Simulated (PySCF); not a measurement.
Isomers of C6H8Ge.

All values: CAM-B3LYP/def2-SVPD (PySCF) at PBE0-D3(BJ)/def2-SVP geometries, gas phase, one conformer each. Core orbitals are frozen in the response; Δα² is half the sum of the squared differences of the principal polarisabilities. The calculation is non-relativistic, for germanium too.

Question: Rank by mean static polarisability, highest first.
A. `[CH2:1]=[CH:2][C:3]1=[CH:4][GeH2:5][CH:6]=[CH:7]1` with C1–C2–C3–C4 177°
B. `c1cccc[c]1[GeH3]` (GePhH3)
C. `C#C[C@H]1C=C[CH2][GeH2]1`

Answer: A (15.34 Å³), B (14.79 Å³), C (14.34 Å³).

Question: Rank by HOMO energy, highest first.
A. GePhH3, `[H][Ge]([H])([H])[c]1ccccc1`
B. `[CH2:1]=[CH:2][C:3]1=[CH:4][GeH2:5][CH:6]=[CH:7]1` with C1–C2–C3–C4 177°
C. `C#C[C@H]1C=C[CH2][GeH2]1`
D. `C#[C][Ge@H]([CH3])[C]#CC`
E. `C#CC1=C[CH2][GeH2][CH2]1`

Answer: B (-7.73 eV), E (-7.95 eV), C (-8.36 eV), A (-8.55 eV), D (-8.86 eV).

Question: Rank by dipole moment, lowest first.
A. GePhH3, `[H][Ge]([H])([H])[c]1ccccc1`
B. `[CH2:1]=[CH:2][C:3]1=[CH:4][GeH2:5][CH:6]=[CH:7]1` with C1–C2–C3–C4 177°
C. `C1=C[CH2][GeH2][C@H]1C#C`

Answer: B (0.37 D), A (0.72 D), C (1.16 D).

All values together:

| SMILES | μ (D) | HOMO (eV) | LUMO (eV) | α (Å³) | Δα (Å³) | ΔSCF removal energy (eV) |
| --- | --- | --- | --- | --- | --- | --- |
| C#[C][Ge@H]([CH3])[C]#CC | 1.15 | -8.86 | 0.89 | 14.76 | 6.21 | 9.59 |
| C#CC1=C[CH2][GeH2][CH2]1 | 0.61 | -7.95 | 0.41 | 14.87 | 8.77 | 8.62 |
| C=CC1=[CH][GeH2][CH]=C1 | 0.37 | -7.73 | -0.54 | 15.34 | 10.82 | 8.31 |
| C#C[C@H]1C=C[CH2][GeH2]1 | 1.16 | -8.36 | 1.03 | 14.34 | 5.61 | 9.07 |
| [H][Ge]([H])([H])[c]1ccccc1 | 0.72 | -8.55 | 0.45 | 14.79 | 7.99 | – |

Conformers: `[CH2:1]=[CH:2][C:3]1=[CH:4][GeH2:5][CH:6]=[CH:7]1` with C1–C2–C3–C4 177°; `[H][Ge]([H])([H])[c]1ccccc1`.

A dash marks a removal energy that wasn't run or isn't settled.

Run times: 5 timed runs behind this (TDDFT CAM-B3LYP/def2-SVPD; inputs of 15 atoms) took 82 s to 9 min of wall time each (median 4 min), on one thread of various Arm Neoverse and Intel Xeon processors. The hosts were shared, so the times are rough.
